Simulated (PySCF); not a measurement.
C3H6, charge -1, doublet, geometry from GFN2-xTB (a state made from the parent by changing its charge; the spin is typed, not shown lowest) (in this run its highest filled SCF level lies above zero, so its values depend strongly on the basis, on diffuse functions most of all); SVWN5/def2-SVP (PySCF).

This input is right and runs as meant.

PySCF was given this input:
```python
from pyscf import gto, scf, dft

mol = gto.M(
    atom='''
C 
C  1 1.502926
C  2 1.455086 1 117.433463
H  1 1.121858 2 115.927958 3 71.884195
H  1 1.102245 4 105.555336 2 -123.730640
H  1 1.095778 5 107.427137 4 112.621292
H  2 1.104416 3 113.925689 1 133.775369
H  3 1.102453 2 114.497308 7 -177.510513
H  3 1.102015 8 110.340329 2 -130.620935
''',
    basis='def2-svp',
    charge=-1,
    spin=1,
    verbose=4,
)

mf = dft.UKS(mol)
mf.xc = 'lda,vwn'
mf.kernel()
```

It converges to -116.59785 Eh.

Edit:
```diff
 H  1 1.095778 5 107.427137 4 112.621292
-H  2 1.104416 3 113.925689 1 133.775369
+H  2 1.104416 2 113.925689 1 133.775369
 H  3 1.102453 2 114.497308 7 -177.510513
```

### Question
Predict the outcome of the edited job.

### Answer
Row 7 names one atom for both the bond and the angle. The program stops before any SCF cycle: `numpy.linalg.LinAlgError: A singular matrix detected: slice(s) [0] are singular.`.

Edit:
```diff
-mf = dft.UKS(mol)
+mf = dft.RKS(mol)
 mf.xc = 'lda,vwn'
```

### Question
What does the program do after this edit?

### Answer
A restricted method was typed for an open shell. The run ends without an error, but with the result of another method (restricted open-shell): -116.59744 Eh against -116.59785 Eh for the correct input (0.258 kcal/mol).

Edit:
```diff
     charge=-1,
-    spin=1,
 )
```

### Question
What happens when this is run?

### Answer
spin was left out for an open shell. The program stops before any SCF cycle: `RuntimeError: Electron number 25 and spin 0 are not consistent`.
